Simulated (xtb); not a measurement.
C₂H₃, charge +1, singlet, at a GFN2-xTB geometry (a state made from the parent by changing its charge), atoms displaced at random by about 0.05 Å a coordinate.

xtb was given this input:
```
$ xtb mol.xyz --gfn 1 --chrg 1 --opt --json

# file mol.xyz
5

C      0.68890054    -0.07560630     0.10031347
C     -0.48697723    -0.08737408     0.07241659
H      1.63333167    -0.27039932     0.06452739
H     -1.14139502     1.05358540    -0.11125522
H     -1.35232819    -0.63533586    -0.05118881
```

**Question.** Estimate the HOMO-LUMO gap that GFN1-xTB (xtb) returns for this input.

**Answer.** 3.40 eV

**Question.** Estimate the total energy at the end of the optimisation that GFN1-xTB returns for this input.

**Answer.** -5.198682 Ha
